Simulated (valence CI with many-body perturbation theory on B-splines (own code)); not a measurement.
**Rf LXXII: electric-dipole lines**

Calculated by configuration interaction combined with many-body perturbation theory (CI+MBPT): five valence electrons over a frozen Dirac-Fock core [Ar] 3d10, a basis of 9 s, 9 p, 8 d, 6 f, 3 g, 1 h functions for each j, with the one-electron correlation potential Σ1 (screened to all orders), the two-electron term Σ2, the three-electron term Σ3, Breit, model QED; selected single and double excitations, second order for the rest (own B-spline code, finite nucleus).

No measured spectrum was set against this ion. As an estimate, large intervals hold to a few tenths of a per cent, small ones and those within an open d or f shell to about a per cent. Among the levels kept, up to 550 cm⁻¹ of a level comes from second order outside the variational space, and about a tenth of that is noise between levels of different J, which matters for small intervals.

Lines 51 to 100 of 224 in falling wavelength, among levels below 1312.5 eV, chosen from the strongest by gf and those to the six lowest levels. Wavelengths and rates use the calculated energies. Electric multipoles are in the length gauge, E1 and E2 with the static RPA response of the core. Weak lines are less certain than strong ones. Lines between different terms over intervals too small for the method are left out, as are lines whose strength nearly cancels. Where a level lies close to another of its J and parity, the split of strength between their lines is uncertain. The highest levels of a list are the least certain.

Levels are named by their leading jj configuration (3d3/2^4 stands for four electrons in 3d with j = 3/2), which in mixed levels can hold well under half, so a name can repeat and another be missing. Letters in brackets count levels of one name in rising energy.

```tsv
λ vac (nm)	Upper	Lower	A (s⁻¹)	S (a.u.)
5.180	(4s 4p1/2^2 4p3/2 4d3/2) J=3/2 [a]	(4s 4p1/2^2 4p3/2^2) J=1/2	1.67e+10	4.60e-03
5.168	(4s^2 4p1/2 4d3/2^2) J=5/2	(4s^2 4p1/2 4p3/2 4d3/2) J=5/2 [b]	1.95e+10	7.96e-03
5.089	(4s^2 4p1/2 4d3/2 4d5/2) J=7/2	(4s^2 4p1/2 4p3/2 4d5/2) J=7/2 [b]	8.94e+09	4.65e-03
5.031	(4s^2 4p1/2 4d3/2 4d5/2) J=5/2	(4s^2 4p1/2 4p3/2 4d5/2) J=7/2 [b]	1.16e+10	4.39e-03
5.028	(4s^2 4p1/2 4p3/2 4d3/2) J=3/2 [a]	(4s^2 4p1/2 4p3/2^2) J=1/2	1.58e+10	3.98e-03
5.027	(4s^2 4p1/2 4p3/2 4d3/2) J=1/2 [a]	(4s^2 4p1/2 4p3/2^2) J=1/2	1.54e+10	1.93e-03
4.871	(4s^2 4p1/2 4d3/2 4d5/2) J=3/2 [a]	(4s^2 4p1/2 4p3/2 4d5/2) J=5/2 [b]	2.02e+10	4.60e-03
4.834	(4s^2 4p1/2 4p3/2 4d3/2) J=5/2 [a]	(4s^2 4p1/2 4p3/2^2) J=5/2	3.73e+10	1.25e-02
4.803	(4s^2 4p1/2 4p3/2 4d3/2) J=3/2 [a]	(4s^2 4p1/2 4p3/2^2) J=5/2	3.95e+10	8.63e-03
4.757	(4s 4p1/2^2 4p3/2 4d3/2) J=3/2 [b]	(4s 4p1/2^2 4p3/2^2) J=3/2	5.36e+10	1.14e-02
4.748	(4s^2 4p1/2 4d3/2 4d5/2) J=7/2	(4s^2 4p1/2 4p3/2 4d5/2) J=5/2 [a]	1.84e+10	7.78e-03
4.726	(4s 4p1/2^2 4p3/2 4d3/2) J=3/2 [b]	(4s 4p1/2^2 4p3/2^2) J=1/2	2.02e+10	4.22e-03
4.707	(4s 4p1/2^2 4p3/2 4d3/2) J=5/2 [a]	(4s 4p1/2^2 4p3/2^2) J=5/2	3.21e+10	9.93e-03
4.692	(4s 4p1/2^2 4p3/2 4d3/2) J=3/2 [a]	(4s 4p1/2^2 4p3/2^2) J=5/2	6.76e+10	1.38e-02
4.689	(4s^2 4p1/2 4p3/2 4d3/2) J=5/2 [a]	(4s^2 4p1/2 4p3/2^2) J=3/2	6.41e+07	1.96e-05
4.681	(4s^2 4p1/2 4d3/2^2) J=1/2	(4s^2 4p1/2 4p3/2 4d3/2) J=1/2 [b]	4.52e+10	4.57e-03
4.671	(4s^2 4p1/2 4p3/2 4d3/2) J=7/2	(4s^2 4p1/2 4p3/2^2) J=5/2	1.11e+10	4.48e-03
4.659	(4s^2 4p1/2 4p3/2 4d3/2) J=3/2 [a]	(4s^2 4p1/2 4p3/2^2) J=3/2	2.21e+10	4.42e-03
4.659	(4s^2 4p1/2 4p3/2 4d3/2) J=1/2 [a]	(4s^2 4p1/2 4p3/2^2) J=3/2	2.66e+10	2.66e-03
4.653	(4s^2 4p1/2 4d3/2 4d5/2) J=7/2	(4s^2 4p1/2 4p3/2 4d5/2) J=9/2	1.78e+10	7.08e-03
4.651	(4s^2 4p1/2^2 4d3/2) J=3/2	(4s^2 4p1/2^2 4p3/2) J=3/2	6.37e+10	1.27e-02
4.603	(4s 4p1/2^2 4p3/2 4d3/2) J=1/2 [b]	(4s 4p1/2^2 4p3/2^2) J=3/2	5.04e+10	4.85e-03
4.593	(4s^2 4p1/2 4p3/2 4f5/2) J=7/2 [a]	(4s^2 4p1/2 4p3/2 4d5/2) J=7/2 [b]	1.82e+10	6.97e-03
4.589	(4s^2 4p1/2 4d3/2 4d5/2) J=9/2	(4s^2 4p1/2 4p3/2 4d5/2) J=9/2	6.42e+10	3.06e-02
4.568	(4s^2 4p1/2 4d3/2^2) J=5/2	(4s^2 4p1/2 4p3/2 4d3/2) J=3/2 [a]	2.71e+10	7.65e-03
4.552	(4s 4p1/2^2 4p3/2 4d3/2) J=7/2	(4s 4p1/2^2 4p3/2^2) J=5/2	1.68e+10	6.27e-03
4.540	(4s^2 4p1/2 4d3/2^2) J=3/2	(4s^2 4p1/2 4p3/2 4d3/2) J=3/2 [b]	2.17e+10	4.02e-03
4.540	(4s^2 4p1/2 4d3/2^2) J=5/2	(4s^2 4p1/2 4p3/2 4d3/2) J=5/2 [a]	3.65e+10	1.01e-02
4.515	(4s^2 4p1/2 4d3/2 4d5/2) J=1/2	(4s^2 4p1/2 4p3/2 4d5/2) J=3/2 [a]	4.05e+10	3.68e-03
4.492	(4s^2 4p1/2 4d3/2 4d5/2) J=7/2	(4s^2 4p1/2 4p3/2 4d5/2) J=7/2 [a]	1.22e+10	4.38e-03
4.473	(4s^2 4p1/2 4d3/2^2) J=3/2	(4s^2 4p1/2 4p3/2 4d3/2) J=5/2 [b]	3.39e+10	5.99e-03
4.393	(4s^2 4p1/2 4p3/2 4d3/2) J=3/2 [b]	(4s^2 4p1/2 4p3/2^2) J=1/2	1.07e+10	1.79e-03
4.376	(4s^2 4p1/2 4p3/2 4d3/2) J=1/2 [b]	(4s^2 4p1/2 4p3/2^2) J=1/2	2.88e+09	2.38e-04
4.311	(4s^2 4p1/2^2 4f5/2) J=5/2	(4s^2 4p1/2^2 4d5/2) J=5/2	2.45e+10	5.82e-03
4.280	(4s^2 4p1/2 4p3/2 4d3/2) J=5/2 [b]	(4s^2 4p1/2 4p3/2^2) J=5/2	7.66e+09	1.78e-03
4.220	(4s^2 4p1/2 4p3/2 4d3/2) J=3/2 [b]	(4s^2 4p1/2 4p3/2^2) J=5/2	7.21e+09	1.07e-03
4.166	(4s^2 4p1/2 4p3/2 4d3/2) J=5/2 [b]	(4s^2 4p1/2 4p3/2^2) J=3/2	7.93e+09	1.70e-03
4.109	(4s^2 4p1/2 4p3/2 4d3/2) J=3/2 [b]	(4s^2 4p1/2 4p3/2^2) J=3/2	2.88e+09	3.94e-04
4.094	(4s^2 4p1/2 4p3/2 4d3/2) J=1/2 [b]	(4s^2 4p1/2 4p3/2^2) J=3/2	5.09e+10	3.45e-03
4.085	(4s^2 4p1/2 4p3/2 4f5/2) J=7/2 [b]	(4s^2 4p1/2 4p3/2 4d5/2) J=7/2 [a]	2.72e+10	7.32e-03
3.776	(4s^2 4p1/2^2 4f7/2) J=7/2	(4s^2 4p1/2^2 4d5/2) J=5/2	5.72e+11	1.22e-01
3.673	(4s^2 4p1/2 4p3/2^2) J=3/2	(4s^2 4p1/2^2 4d3/2) J=3/2	4.57e+02	4.47e-11
3.589	(4s^2 4p1/2 4p3/2^2) J=5/2	(4s^2 4p1/2^2 4d3/2) J=3/2	4.91e+08	6.72e-05
3.473	(4s^2 4p1/2 4p3/2^2) J=1/2	(4s^2 4p1/2^2 4d3/2) J=3/2	1.81e+06	7.48e-08
3.316	(4s^2 4p1/2 4p3/2 4d5/2) J=7/2 [a]	(4s^2 4p1/2 4p3/2^2) J=5/2	3.28e+09	4.72e-04
3.314	(4s^2 4p1/2 4p3/2 4d5/2) J=3/2 [a]	(4s^2 4p1/2 4p3/2^2) J=1/2	8.61e+09	6.19e-04
3.280	(4s 4p1/2^2 4p3/2 4d5/2) J=3/2 [a]	(4s 4p1/2^2 4p3/2^2) J=3/2	5.38e+11	3.75e-02
3.266	(4s 4p1/2^2 4p3/2 4d5/2) J=3/2 [a]	(4s 4p1/2^2 4p3/2^2) J=1/2	1.35e+11	9.29e-03
3.224	(4s^2 4p1/2 4d3/2 4d5/2) J=7/2	(4s^2 4p1/2 4p3/2 4d3/2) J=7/2	3.40e+11	4.51e-02
3.214	(4s^2 4p1/2 4p3/2 4d5/2) J=3/2 [a]	(4s^2 4p1/2 4p3/2^2) J=5/2	1.06e+11	6.95e-03
```

Timing: the calculation behind this took 4.1 min (wall time) on one thread of Arm Neoverse V1. The host was shared, so the time is rough.
